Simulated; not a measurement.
Reaction (redistribution): `[F][GeH]([F])[SiH3]` + `C[SiH]([AlH2])[SiH3]` → `[F][GeH]([AlH2])[SiH3]` + `C[SiH](F)[SiH3]`

Gas-phase electronic energies from the program, PBE0-D4/def2-TZVP geometries. CCSD(T)/CBS is the MP2 limit (def2-TZVPP, def2-QZVPP) plus CCSD(T) − MP2 in def2-TZVPP, frozen cores. Functionals use def2-TZVPP. B3LYP here is the variant with VWN-RPA as its local correlation; programs differ in this. For Ge outer-core shells are correlated without core-valence functions, which leaves a few kJ/mol of doubt a bond. Scalar relativity is left out up to krypton.

```csv
level,ΔE (kJ/mol),difference from CCSD(T)/CBS
PBE-D4,-68.8,12.7
PBE0-D4,-72.4,9.1
ωB97X-V,-74.4,7.1
B2PLYP,-80.3,1.2
PBE,-70.4,11.1
r2SCAN,-75.9,5.6
B3LYP,-82.8,-1.3
HF/def2-TZVPP,-85.0,-3.5
MP2/def2-TZVPP,-76.8,4.7
SCS-MP2/def2-TZVPP,-77.0,4.5
CCSD/def2-TZVPP,-78.2,3.3
HF/def2-QZVPP,-85.2,-3.7
MP2/def2-QZVPP,-80.6,0.9
SCS-MP2/def2-QZVPP,-80.0,1.5
MP2/CBS(def2),-83.3,-1.8
CCSD/CBS(def2),-84.6,-3.1
CCSD(T)/CBS,-81.5,0
```

Largest T1 diagnostic among the species: 0.013.

In def2-TZVPP, CCSD(T) changes the Hartree–Fock value by +10.0 kJ/mol (the triples alone add +3.1 kJ/mol) and MP2 changes it by +8.2 kJ/mol. From PBE to PBE0 (25 % exact exchange), in def2-TZVPP and without D4, ΔE moves by −3.5 kJ/mol.

CCSD(T)/CBS has its own doubt, a few kJ/mol and more with outer-core shells, so smaller differences from it don't rank the levels.

Wall-clock times of runs on species here (8 to 13 atoms): PBE-D4/def2-TZVPP single point (4 runs), 1.7 to 2.9 s each; wB97X-V/def2-TZVPP single point (4 runs), 4.9 to 9.5 s each; PBE0-D4/def2-TZVP relaxation (4 runs), 15 to 37 s each; CCSD(T)/def2-TZVPP single point (4 runs), 58 s to 2.7 min each. They ran on 4 threads of Arm Neoverse V1 or Intel Xeon Platinum 8488C. The hosts were shared with other jobs. The program was a development build.
